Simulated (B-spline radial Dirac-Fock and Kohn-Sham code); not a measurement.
## Binding energies of Es⁷¹⁺

System: Es⁷¹⁺ in the configuration [Ar] 3d10; nuclear rms radius 5.8505 fm (A = 252).

Calculated with a radial atomic solver, using Dirac-Fock (average of configuration) total-energy differences with a finite nucleus, the Breit interaction including its frequency dependence, and self-energy and vacuum-polarisation corrections. Correlation and solid-state effects are left out. Energies are counted from the vacuum level.

All terms are in eV, carry their sign (relaxation lowers the binding energy) and add up to the binding energy; ⟨r⟩ is the mean radius of the orbital in the initial state.

```tsv
subshell	−ε (Koopmans)	relaxation	Breit	QED	binding energy	⟨r⟩ (bohr)
K	144427.7	-61.59	-616.91	-334.37	143414.8	0.012
L1	31830.0	-21.43	-81.33	-58.73	31668.5	0.050
L2	30941.0	-26.82	-134.36	-7.26	30772.6	0.040
L3	25350.5	-20.37	-67.65	-8.54	25253.9	0.051
M1	11601.4	-3.34	-19.01	-14.53	11564.5	0.129
M2	11210.3	-4.24	-30.70	-2.44	11172.9	0.120
M3	9821.2	-2.89	-15.04	-2.71	9800.6	0.138
M4	9244.7	-4.40	-14.14	0.60	9226.8	0.119
M5	8972.4	-3.79	-9.83	-0.04	8958.8	0.124
```

For the deepest level, K (1s), the Breit terms make up -0.430 % of the binding energy, QED -0.233 % and orbital relaxation -0.043 %.

Spin-orbit splittings: 2p 5518.6 eV, 3p 1372.3 eV, 3d 268.0 eV.

Going to the tabulated ground configuration of the next ion removes an electron from M5 (3d5/2), computed at 8958.8 eV. NIST lists 8960 ± 60 eV as the ionisation energy of this species (theoretical), +1.25 eV from the computed value, within the stated uncertainty.
